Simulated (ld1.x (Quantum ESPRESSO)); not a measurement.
**Scattering properties, RRKJ potential for Rn**

```
Element                 : Rn
Generator               : ld1.x (Quantum ESPRESSO) 7.5
Type                    : norm-conserving RRKJ (Kleinman–Bylander form)
Functional              : PBE
Relativity              : scalar-relativistic
Frozen core             : [Xe]
Valence charge          : 32
Reference configuration : 4f14 5d10 6s2 6p6
Partial waves           : 6s (bound): rc 1.55 bohr; 6p (bound): rc 1.60 bohr; 4f (bound): rc 0.85 bohr; 5d (bound): rc 1.25 bohr
Local potential         : the d channel
Core correction         : none
rho0                    : 0.01
```

The phase is arctan(r·u′/u) with u = r·R(r), unwrapped; energies in Ry, scanned from -18 to 5 Ry. A pole is an energy at which the radial function vanishes at the test radius. The pseudo phase is shifted by a multiple of π to meet the all-electron one at the reference energy, and phase errors are pseudo minus all-electron; the curves can meet again beyond the range given. Levels narrower than the energy grid can be missing from the lists of poles.

**Question.** For each channel, where are the poles, and over which energies does the pseudopotential scatter like the atom?

**Answer.**

```tsv
channel	radius (bohr)	reference energy (Ry)	poles, all-electron	poles, pseudo	unbroken range about the reference energy with phases within 0.05 rad	phase error 1 Ry above the reference energy (rad)
s	1.76	-1.61	-14.76, 4.19	-9.09, 3.56	above -8.8	-0.003
p	1.76	-0.57	-9.17	-1.92	-1.4 to 0.4	+0.056
d	1.76	-3.40	-2.58	-2.59	below 3.8	-0.000
f	1.76	-15.92	4.53	none	below -0.5	+0.000
```

Note: ghost states, extra bound levels that the all-electron valence spectrum of the same l lacks: s at -124.1 eV, p at -27.0 eV. A true bound ghost makes a file unfit for plane-wave use.

Phases in the d channel:

```csv
E (Ry),all-electron,pseudo
-18.00,1.430,1.430
-17.52,1.428,1.428
-17.04,1.426,1.426
-16.56,1.423,1.423
-16.08,1.421,1.421
-15.60,1.418,1.418
-15.12,1.415,1.415
-14.64,1.412,1.412
-14.16,1.409,1.409
-13.68,1.406,1.406
-13.20,1.402,1.402
-12.72,1.398,1.398
-12.24,1.394,1.394
-11.76,1.389,1.389
-11.28,1.385,1.385
-10.80,1.379,1.379
-10.32,1.373,1.373
-9.84,1.366,1.366
-9.36,1.359,1.359
-8.88,1.350,1.350
-8.40,1.340,1.340
-7.92,1.328,1.328
-7.44,1.314,1.314
-6.96,1.296,1.296
-6.48,1.273,1.273
-6.00,1.242,1.241
-5.52,1.194,1.194
-5.04,1.112,1.111
-4.56,0.934,0.932
-4.08,0.328,0.326
-3.60,-0.976,-0.976
-3.12,-1.413,-1.413
-2.64,-1.560,-1.560
-2.16,-1.636,-1.636
-1.68,-1.685,-1.686
-1.20,-1.723,-1.724
-0.72,-1.756,-1.757
-0.24,-1.787,-1.789
0.24,-1.819,-1.821
0.72,-1.853,-1.856
1.20,-1.891,-1.896
1.68,-1.938,-1.944
2.16,-1.996,-2.005
2.64,-2.072,-2.087
3.12,-2.178,-2.201
3.60,-2.333,-2.373
4.08,-2.570,-2.639
4.56,-2.924,-3.030
```

Cost: the run behind this needed 2.8 s (wall time) on one thread (processor not recorded).
